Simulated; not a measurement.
All-electron atom: U63+ in [Ar] 3d10 4s1 (the NIST ground configuration). Method: non-relativistic Kohn-Sham, LB94 model potential, spin-polarised, spherical densities, point nucleus; open shells are filled with parallel spins first (spin-orbit coupling, left out, can overturn this in heavy ions); relativity is left out, which matters for an element this heavy; computed with a radial shooting solver on a logarithmic mesh with Libxc functionals.

Unscreened Slater integrals over Kohn-Sham orbitals (hartree). They are taken over the spin-up orbitals.

F0(4s,4s): 2.8321
F0(4s,3d): 3.5811
G2(4s,3d): 0.32543
F0(4s,3p): 3.4906
G1(4s,3p): 0.36797
F0(4s,3s): 3.4496
G0(4s,3s): 0.27606
F0(3d,3d): 6.6264
F2(3d,3d): 3.4282
F4(3d,3d): 2.2180
F0(3d,3p): 6.0329
F2(3d,3p): 2.8786
G1(3d,3p): 2.9743
G3(3d,3p): 2.0136
F0(3d,3s): 5.8196
G2(3d,3s): 2.0931
F0(3p,3p): 5.6855
F2(3p,3p): 2.8700
F0(3p,3s): 5.5102
G1(3p,3s): 3.5146
F0(3s,3s): 5.3687

The calculation behind this needed 0.11 s (wall time) on one thread (processor not recorded).
